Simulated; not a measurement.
Stretching the B1–Cl4 bond in BClH2 (SMILES BCl) (multiplicity 1 held, fragments rigid). Energies count from the point at 1.742 Å.
Geometry at that point (charge 0, multiplicity 1):
```xyz
4

B     -0.01675    -0.39901    -1.11834
H     -1.06560    -0.49000    -1.66306
H      1.01635    -0.68324    -1.62530
Cl     0.00782     0.18637     0.52236
```

Restricted levels (R-, RO-) in cc, def2 and unpolarised 6-31G sets keep to the state of the molecule at rest. U- levels take the lowest unrestricted solution at each point, which mixes spins at long bonds. Active spaces are followed from a long bond inwards. Levels need not reach the same state.

Cores are frozen in the correlated methods.

The values were computed with Gaussian orbitals.

Energies in kcal/mol.

```json
[
 {"R (Å)": "1.394", "U-r2SCAN/cc-pV(T+d)Z": "60.7", "R-MP2/cc-pV(T+d)Z": "62.5", "R-SCS-MP2/cc-pV(T+d)Z": "63.7", "FIC-MRCISD+Q on CASSCF(6,4)/cc-pV(T+d)Z": "63.8"},
 {"R (Å)": "1.568", "U-r2SCAN/cc-pV(T+d)Z": "10.6", "R-MP2/cc-pV(T+d)Z": "11.0", "R-SCS-MP2/cc-pV(T+d)Z": "11.5", "FIC-MRCISD+Q on CASSCF(6,4)/cc-pV(T+d)Z": "11.5"},
 {"R (Å)": "1.742", "U-r2SCAN/cc-pV(T+d)Z": "0.0", "R-MP2/cc-pV(T+d)Z": "0.0", "R-SCS-MP2/cc-pV(T+d)Z": "0.0", "FIC-MRCISD+Q on CASSCF(6,4)/cc-pV(T+d)Z": "0.0"},
 {"R (Å)": "1.916", "U-r2SCAN/cc-pV(T+d)Z": "6.7", "R-MP2/cc-pV(T+d)Z": "7.0", "R-SCS-MP2/cc-pV(T+d)Z": "6.6", "FIC-MRCISD+Q on CASSCF(6,4)/cc-pV(T+d)Z": "6.5"},
 {"R (Å)": "2.091", "U-r2SCAN/cc-pV(T+d)Z": "20.3", "R-MP2/cc-pV(T+d)Z": "21.4", "R-SCS-MP2/cc-pV(T+d)Z": "[?]", "FIC-MRCISD+Q on CASSCF(6,4)/cc-pV(T+d)Z": "20.2"},
 {"R (Å)": "2.352", "U-r2SCAN/cc-pV(T+d)Z": "44.0", "R-MP2/cc-pV(T+d)Z": "46.5", "R-SCS-MP2/cc-pV(T+d)Z": "45.1", "FIC-MRCISD+Q on CASSCF(6,4)/cc-pV(T+d)Z": "44.3"},
 {"R (Å)": "2.613", "U-r2SCAN/cc-pV(T+d)Z": "66.2", "R-MP2/cc-pV(T+d)Z": "70.4", "R-SCS-MP2/cc-pV(T+d)Z": "[?]", "FIC-MRCISD+Q on CASSCF(6,4)/cc-pV(T+d)Z": "66.7"},
 {"R (Å)": "3.049", "U-r2SCAN/cc-pV(T+d)Z": "94.7", "R-MP2/cc-pV(T+d)Z": "103.1", "R-SCS-MP2/cc-pV(T+d)Z": "100.7", "FIC-MRCISD+Q on CASSCF(6,4)/cc-pV(T+d)Z": "95.7"},
 {"R (Å)": "3.484", "U-r2SCAN/cc-pV(T+d)Z": "109.0", "R-MP2/cc-pV(T+d)Z": "126.9", "R-SCS-MP2/cc-pV(T+d)Z": "124.1", "FIC-MRCISD+Q on CASSCF(6,4)/cc-pV(T+d)Z": "112.9"},
 {"R (Å)": "4.007", "U-r2SCAN/cc-pV(T+d)Z": "116.9", "R-MP2/cc-pV(T+d)Z": "146.1", "R-SCS-MP2/cc-pV(T+d)Z": "[?]", "FIC-MRCISD+Q on CASSCF(6,4)/cc-pV(T+d)Z": "120.9"},
 {"R (Å)": "4.704", "U-r2SCAN/cc-pV(T+d)Z": "121.2", "R-MP2/cc-pV(T+d)Z": "159.6", "R-SCS-MP2/cc-pV(T+d)Z": "155.4", "FIC-MRCISD+Q on CASSCF(6,4)/cc-pV(T+d)Z": "123.4"},
 {"R (Å)": "5.575", "U-r2SCAN/cc-pV(T+d)Z": "123.1", "R-MP2/cc-pV(T+d)Z": "163.0", "R-SCS-MP2/cc-pV(T+d)Z": "157.1", "FIC-MRCISD+Q on CASSCF(6,4)/cc-pV(T+d)Z": "123.9"}
]
```

### Question
Some entries are withheld; supply them.

### Answer

- 2.613, R-SCS-MP2/cc-pV(T+d)Z: 68.6
- 2.091, R-SCS-MP2/cc-pV(T+d)Z: 20.5
- 4.007, R-SCS-MP2/cc-pV(T+d)Z: 142.8

Doubts at one or more of the structures used: a spin-contaminated determinant (U-r2SCAN/cc-pV(T+d)Z); a restricted determinant that unrestricted orbitals would lower (R-MP2/cc-pV(T+d)Z, R-SCS-MP2/cc-pV(T+d)Z); active orbitals that take no part (FIC-MRCISD+Q on CASSCF(6,4)/cc-pV(T+d)Z).
